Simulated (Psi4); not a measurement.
A dimer, ClF ··· H2Se (SMILES FCl and [SeH2]); the first 2 atoms form monomer A.

```
5

F      0.8205     0.0000     0.0000
Cl    -0.8205     0.0000     0.0000
Se    -2.3640    -2.8138     2.3616
H     -3.1681    -2.1459     3.3957
H     -3.1216    -4.0625     2.5320
```

What interaction energy does SAPT0/jun-cc-pVDZ, frozen core in Psi4 give, and which attractive term is the largest?

Total -0.99 kJ/mol: electrostatics -2.42, exchange 3.68, induction -0.35, dispersion -1.89. The most attractive term is electrostatics.
